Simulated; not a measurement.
A set of 12 reactions (substitution), with CCSD(T)/CBS values in kJ/mol:

| reaction | ΔE |
| --- | --- |
| `CCSSCC` + `B[SiH2]O` → `B[SiH2]OCC` + `CCSS` | 50.2 |
| `C=C(C)C(=O)Cl` + `CC(O)S` → `COC(C)S` + `C=CC(=O)Cl` | 39.3 |
| `COB(F)OC` + `O[Si](O)(Cl)Cl` → `CO[Si](O)(Cl)Cl` + `COB(O)F` | -3.4 |
| `C[Te][SiH](O)F` + `O[SiH2][SiH2]O` → `CO[SiH2][SiH2]O` + `O[SiH](F)[TeH]` | 62.2 |
| `C#[C][GeH]([CH3])[F]` + `B[TeH]` → `B[Te]C` + `C#[C][GeH2][F]` | 32.5 |
| `FCC(F)(F)F` + `[OH][Al]([F])[F]` → `[F][Al]([F])[O]CC(F)(F)F` + H–F | -24.6 |
| `C=COCCO` + `BO` → `BOCO` + `C=COC` | 34.3 |
| `N[SiH2]C(O)(F)F` + CH₃OH → `COC(O)(F)F` + `N[SiH3]` | -4.3 |
| `O=COCI` + NH₃ → `NCOC=O` + HI | 0.1 |
| `C=CC(C)(F)S` + `[OH][GeH2][SiH](O)O` → `CO[SiH](O)[GeH2][OH]` + `C=CC(F)S` | 74.2 |
| `FC(F)[SiH3]` + `C[SiH2]O` → `C[SiH2]OC(F)F` + SiH₄ | -15.0 |
| `N#CC[SiH3]` + `[OH][GaH2]` → `N#C[O][GaH2]` + `C[SiH3]` | 46.4 |

Isolated molecules relaxed with PBE0-D4/def2-TZVP; ΔE leaves out vibrations. CCSD(T)/CBS is the MP2 limit (def2-TZVPP, def2-QZVPP) plus CCSD(T) − MP2 in def2-TZVPP, frozen cores. This one scheme is used for every species. Functionals use def2-TZVPP. B3LYP here is the variant with VWN-RPA as its local correlation; programs differ in this. Elements past krypton have def2 core potentials. For Ga, Ge, I, Te outer-core shells are correlated without core-valence functions, which leaves a few kJ/mol of doubt a bond. Scalar relativity is left out up to krypton. Each species was taken in one conformer, which may not be the lowest. Close contacts that the SMILES don't draw, and that count in the energies: F···Al 2.03 Å in `[F][Al]([F])[O]CC(F)(F)F`.

Q: Give the mean, mean absolute and largest difference (level minus CCSD(T)/CBS, kJ/mol) for: r2SCAN-D4, B3LYP-D4, ωB97M-V, B2PLYP, r2SCAN, PBE0, B3LYP, HF/def2-TZVPP, CCSD(T)/def2-TZVPP, HF/def2-QZVPP, MP2/def2-QZVPP, SCS-MP2/def2-QZVPP, HF/CBS(def2), CCSD/CBS(def2). (Best estimate.)

A: Computed: 
```tsv
level	mean	mean absolute	largest
r2SCAN-D4	-4.5	5.9	-16.5
B3LYP-D4	-4.8	7.0	-15.5
ωB97M-V	-3.5	5.1	-11.2
B2PLYP	-3.7	6.5	14.1
r2SCAN	-4.5	6.4	-16.7
PBE0	-4.2	6.8	-15.6
B3LYP	-5.6	9.8	21.6
HF/def2-TZVPP	-12.2	17.9	-26.0
CCSD(T)/def2-TZVPP	-3.3	4.5	-8.3
HF/def2-QZVPP	-12.3	17.6	-26.3
MP2/def2-QZVPP	2.7	3.2	8.2
SCS-MP2/def2-QZVPP	-0.1	1.2	5.9
HF/CBS(def2)	-12.3	17.5	-26.3
CCSD/CBS(def2)	-0.8	1.8	-4.1
```

The largest T1 diagnostic in the set is 0.015, for `N#C[O][GaH2]` (customary mark 0.02).

CCSD(T)/CBS is a level of theory with its own doubt, and the functionals carry their triple-zeta basis error, so these figures describe this set and don't rank the functionals.

Wall-clock times of runs on species here (2 to 16 atoms): PBE0-D4/def2-TZVPP single point (48 runs), 0.15 to 13 s each on 2 to 4 threads, plus one NVIDIA H100 GPU for 7 of the runs; B97M-V/def2-TZVPP single point (38 runs), 0.45 to 19 s each on 2 to 4 threads, plus one NVIDIA H100 GPU for 2 of the runs; MP2/def2-QZVPP single point (37 runs), 2.8 to 39 s each on 2 to 4 threads, plus one NVIDIA H100 GPU for 8 of the runs; PBE0-D4/def2-TZVP vibrational analysis (37 runs), 1.2 s to 3.8 min each on 2 to 4 threads, plus one NVIDIA H100 GPU for one of the runs. They ran on various AMD EPYC, Arm Neoverse and Intel Xeon processors (where recorded). Some hosts and some GPUs were shared, and the program was a development build.
